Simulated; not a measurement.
Calculated with an electronic-structure code (gas phase, PBE0-D4/def2-TZVP geometries, no zero-point term in ΔE). CCSD(T)/CBS adds triple-zeta CCSD(T) − MP2 to the extrapolated MP2 energy (def2 sets, frozen cores). DFT in def2-TZVPP. B3LYP here is the variant with VWN-RPA as its local correlation; programs differ in this. For Ge outer-core shells are correlated without core-valence functions, which leaves a few kJ/mol of doubt a bond. Scalar relativity is left out up to krypton. Each species was taken in one conformer, which may not be the lowest.

Reaction (germylene loss): `C=CC[NH][GeH3]` → `C=CCN` + `[GeH2]`

Is it downhill or uphill in electronic energy at CCSD(T)/CBS, and by how much? (Estimate.)

The program gave: Uphill: ΔE = +42.3 kcal/mol.

What do these levels give: LDA (SPW92), PBE0-D4, r2SCAN0-D4, PBE, B3LYP, r2SCANh, r2SCAN0, LC-ωPBE, HF/def2-SVP, HF/def2-TZVPP, HF/def2-QZVPP, CCSD/CBS(def2)? (Best estimate.)

The program gave: LDA (SPW92) 49.5, PBE0-D4 42.7, r2SCAN0-D4 45.1, PBE 38.5, B3LYP 34.8, r2SCANh 44.2, r2SCAN0 44.4, LC-ωPBE 44.9, HF/def2-SVP 36.9, HF/def2-TZVPP 35.9, HF/def2-QZVPP 35.7, CCSD/CBS(def2) 40.9 kcal/mol.

Largest T1 diagnostic among the species: 0.012.

In def2-TZVPP, CCSD(T) changes the Hartree–Fock value by +7.6 kcal/mol (the triples alone add +1.4 kcal/mol) and MP2 changes it by +12.0 kcal/mol. The D4 term adds +3.3 kcal/mol with B3LYP and +1.8 kcal/mol with PBE0; it sums over pairs of atoms, weighted by their polarisabilities, and B3LYP, whose exchange is more repulsive, gets the larger term. From BLYP to BHLYP (50 % exact exchange), in def2-TZVPP and without D4, ΔE moves by +6.8 kcal/mol.

Wall times of runs on species here (3 to 14 atoms): PBE0-D4/def2-TZVPP single point (3 runs), 0.55 to 4.9 s each on 2 to 4 threads; LC-wPBE/def2-TZVPP single point, 4.1 s on 4 threads; PBE0-D4/def2-TZVP relaxation (3 runs), 2.7 to 53 s each on 2 to 4 threads; PBE0-D4/def2-TZVP vibrational analysis (3 runs), 3 s to 4.9 min each on 2 to 4 threads. The processor was Intel Xeon Platinum 8259CL (where recorded). Some hosts were shared with other jobs. The program was a development build.
